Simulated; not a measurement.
Ionisation ladder of sulfur, from S II to S IX. Each ion is in the ground configuration listed by NIST, and IE = E(next ion) - E(this ion). Method: non-relativistic Kohn-Sham, PBE, spin-polarised, spherical densities, point nucleus; open shells are filled with parallel spins first; computed with a radial shooting solver on a logarithmic mesh with Libxc functionals.

species  configuration  E (hartree)  IE, Delta-SCF (eV)  <r> HOMO (bohr)  IE, NIST (eV)       kind  error (eV)
S II      [Ne] 3s2 3p3   -397.56951              23.380             1.87         23.338       exp.      +0.043
S III     [Ne] 3s2 3p2   -396.71029              34.944             1.75          34.86  semi-emp.      +0.084
S IV      [Ne] 3s2 3p1   -395.42611              47.207             1.66          47.22  semi-emp.      -0.015
S V           [Ne] 3s2   -393.69128              72.359             1.47         72.595       exp.      -0.235
S VI          [Ne] 3s1   -391.03214              88.551             1.41         88.053       exp.      +0.498
S VII             [Ne]   -387.77794              281.30            0.436         280.95       exp.        +0.3
S VIII    [He] 2s2 2p5   -377.44048              329.14            0.422         328.79       exp.        +0.3
S IX      [He] 2s2 2p4   -365.34498              378.30            0.408          379.8  semi-emp.        -1.5

Reference values: NIST Atomic Spectra Database (exp. = measured, semi-emp. = semi-empirical, theory = theoretical value adopted there). Errors are taken from the NIST values before rounding. The ionisation energy per charge of the ion left behind rises most, in proportion, at S VII ([Ne]), from 14.759 to 40.185 eV. Against the entries that are not theoretical the mean signed error is +0.1 % and the largest +0.6 %. Open shells are spherical and high-spin; term and fine-structure splittings are not resolved.

Timing: 9 timed runs behind this took 0.06 to 3.5 s of wall time each (median 0.09 s), on one thread (processor not recorded).
